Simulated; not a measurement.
Task: Spin polarisation of the 5f5 shell in Pu3+. Start: [Rn] 5f(up 2.5, down 2.5); electrons of 5f are moved from spin down to spin up, other shells keep equal spins. Method: scalar-relativistic Kohn-Sham, PBE, spin-polarised, spherical densities, finite nucleus; Fermi nuclear charge, rms radius of each element as measured or else 0.836 A^(1/3) + 0.57 fm; computed with a radial shooting solver on a logarithmic mesh with Libxc functionals. Estimate the energy gained and the exchange splitting at a moment of 5 Bohr magnetons.

Result: At moment 5 the spin-polarisation energy is -3.623 eV and the 5f exchange splitting 2.905 eV, that is 0.581 eV per Bohr magneton; E = -I m^2/4 would give I = 0.580 eV.

Run times: of two timed runs behind this, the shorter needed 0.35 s of wall time and the longer 0.36 s, on one thread (processor not recorded).
